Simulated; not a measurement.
Si IX, configuration [He] 2p4 (not the ground configuration).

Method: non-relativistic Kohn-Sham, AM05, spin-polarised, spherical densities, point nucleus; open shells are filled with parallel spins first; computed with a radial shooting solver on a logarithmic mesh with Libxc functionals.

Energy parts (Ry):
| part | energy |
|---|---|
| total | -496.23313 |
| kinetic | 495.57506 |
| electron-nucleus | -1075.28217 |
| Hartree | 109.96840 |
| exchange-correlation | -26.49443 |

Orbitals (lengths in bohr, moments of r in powers of bohr; r(max) is where P^2 peaks):
orbital  occ.  eigenvalue (Ry)   r(max)    <r^2>
1s up       1        -150.5865  0.07306  0.01674
1s down     1        -150.2725  0.07298  0.01665
2s up       0        -26.19217   0.4281   0.3030
2s down     0        -25.43065   0.4308   0.3101
2p up       3        -23.61587   0.3512   0.2488
2p down     1        -22.76284   0.3543   0.2568
3p up       0         -8.91130    1.179    1.846
3p down     0         -8.75481    1.201    1.908
3d up       0         -8.11231   0.9561    1.489
3d down     0         -7.91560   0.9912    1.577

The highest occupied level is 2p down at -309.70 eV. The configuration is held as typed, so some empty levels lie below it. The spin density at the nucleus is -2.832 e/bohr^3 (1s -2.832), a Fermi contact field of -148 T. The density falls to 0.001 e/bohr^3 at r = 1.43 bohr.

The calculation behind this took 0.11 s of wall time on one thread (processor not recorded).
